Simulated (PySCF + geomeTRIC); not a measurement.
Species: C2H6BN, SMILES `B=CNC` (charge 0, multiplicity 1).

Problem. Give a relaxed geometry from B3LYP-D3(BJ)/def2-TZVP (PySCF + geomeTRIC).

Solution. One answer among several that fit: the end point of this relaxation (other conformers can exist; outside a Z-matrix the atoms follow the SMILES, hydrogens last).
Z-matrix (Å, degrees):
```
N
H 1 1.0098
C 1 1.3996 2 113.00
H 3 1.0921 1 114.57 2 -40.05
B 3 1.3944 4 112.83 1 177.24
C 1 1.4479 2 112.98 3 133.47
H 6 1.0895 1 110.09 2 45.49
H 6 1.0941 7 108.01 1 -118.73
H 6 1.1014 7 108.93 8 -116.97
H 5 1.1690 3 173.74 4 -42.78
```
